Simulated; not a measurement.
Consider the ligand exchange at the Si–C bond: `ClC[SiH2]Br` + `BO` → `BO[SiH2]Br` + `CCl`.

Gas-phase electronic energies from the program, PBE0-D4/def2-TZVP geometries. CBS: MP2 limit from def2 TZ/QZ plus the TZ coupled-cluster correction, frozen cores. This one scheme is used for every species. Functionals use def2-TZVPP. B3LYP here is the variant with VWN-RPA as its local correlation; programs differ in this. For Br outer-core shells are correlated without core-valence functions, which leaves a few kJ/mol of doubt a bond. Scalar relativity is left out up to krypton. One conformer a species, not always the lowest.

```csv
level,ΔE (kcal/mol),difference from CCSD(T)/CBS
PBE-D4,-19.7,3.3
r2SCAN-D4,-22.8,0.2
PBE0-D4,-21.1,1.9
B3LYP-D4,-23.4,-0.4
ωB97M-V,-22.5,0.5
PBE,-20.3,2.7
r2SCAN,-22.9,0.1
PBE0,-21.6,1.4
B3LYP,-24.4,-1.4
HF/def2-TZVPP,-28.8,-5.8
SCS-MP2/def2-TZVPP,-24.2,-1.2
CCSD/def2-TZVPP,-23.9,-0.9
CCSD(T)/def2-TZVPP,-23.1,-0.1
HF/def2-QZVPP,-29.3,-6.3
SCS-MP2/def2-QZVPP,-24.3,-1.3
CCSD/CBS(def2),-23.8,-0.8
CCSD(T)/CBS,-23.0,0
```

Largest T1 diagnostic among the species: 0.014.

From PBE to PBE0 (25 % exact exchange), in def2-TZVPP and without D4, ΔE moves by −1.3 kcal/mol. In def2-TZVPP, CCSD(T) changes the Hartree–Fock value by +5.7 kcal/mol (the triples alone add +0.8 kcal/mol) and MP2 changes it by +5.7 kcal/mol. The D4 term adds +1.0 kcal/mol with B3LYP and +0.5 kcal/mol with PBE0; it sums over pairs of atoms, weighted by their polarisabilities, and B3LYP, whose exchange is more repulsive, gets the larger term.

CCSD(T)/CBS has its own doubt, a few kJ/mol and more with outer-core shells, so smaller differences from it don't rank the levels.

Wall times of runs on species here (5 to 8 atoms): PBE-D4/def2-TZVPP single point (4 runs), 0.75 to 2.1 s each on 2 to 4 threads; r2SCAN-D4/def2-TZVPP single point (4 runs), 1.5 to 4.4 s each on 2 to 4 threads; MP2/def2-QZVPP single point (2 runs), 15 to 17 s each on 4 threads; CCSD(T)/def2-TZVPP single point (4 runs), 2.5 to 99 s each on 2 to 4 threads. They ran on Arm Neoverse V1 or Arm Neoverse V2 (where recorded). Some hosts were shared, and the program was a development build.
